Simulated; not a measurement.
The gradient vanishes at this geometry of CH6Si3 (point group C1).

```xyz
10

Si     1.5035     1.6603    -0.2540
Si    -0.1656     0.1939    -0.5671
C     -1.2419    -0.7307     0.6719
Si     2.4770    -0.3514    -0.4118
H      1.6507     2.6528     0.8528
H     -0.8417     0.1881    -1.9055
H     -2.1894    -0.1864     0.8083
H     -0.7456    -0.8135     1.6472
H     -1.4826    -1.7382     0.3019
H      1.0358    -0.8747    -1.1438
```
Charge 0, spin multiplicity 1.

Question: Is this stationary point a minimum or a saddle point for PBE/def2-TZVP, restricted? Give the evidence from the Hessian.

Answer: Minimum. Harmonic wavenumbers (cm⁻¹): 80, 94, 167, 186, 361, 434, 454, 504, 530, 602, 654, 707 (the lowest ones). Another start of this set ends 3.31 kcal/mol lower at this level (C1[Si][SiH2][SiH2]1; C1).
